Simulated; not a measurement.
Calculated with an electronic-structure code (gas phase, PBE0-D4/def2-TZVP geometries, no zero-point term in ΔE). CBS: MP2 limit from def2 TZ/QZ plus the TZ coupled-cluster correction, frozen cores. Functionals use def2-TZVPP. One conformer a species, not always the lowest.

Reaction (ligand exchange at the Si–C bond): `[SiH3]CC1[SiH2][SiH2]1` + `BN[SiH2]Cl` → `BN([SiH3])[SiH2]Cl` + `CC1[SiH2][SiH2]1`

| level | ΔE (kJ/mol) |
| --- | --- |
| PBE-D4 | -37.0 |
| B2PLYP | -46.2 |
| HF/def2-QZVPP | -55.2 |
| CCSD/CBS(def2) | -47.9 |

Q: What does CCSD(T)/CBS give? (Best estimate.)

A: The calculation gave: -47.0 kJ/mol. The listed levels differ from it by 10.0, 0.8, -8.2, -0.9 kJ/mol.

Largest T1 diagnostic among the species: 0.013.

In def2-TZVPP, CCSD(T) changes the Hartree–Fock value by +7.1 kJ/mol (the triples alone add +0.9 kJ/mol) and MP2 changes it by +5.4 kJ/mol. From PBE to PBE0 (25 % exact exchange), in def2-TZVPP and without D4, ΔE moves by −3.7 kJ/mol.

CCSD(T)/CBS has its own doubt, a few kJ/mol and more with outer-core shells, so smaller differences from it don't rank the levels.

Wall-clock times of runs on species here: PBE0-D4/def2-TZVP vibrational analysis (2 runs), 60 s to 2.8 min each. They ran on 2 to 4 threads of Arm Neoverse V2 (where recorded). Some shared hosts; development build.
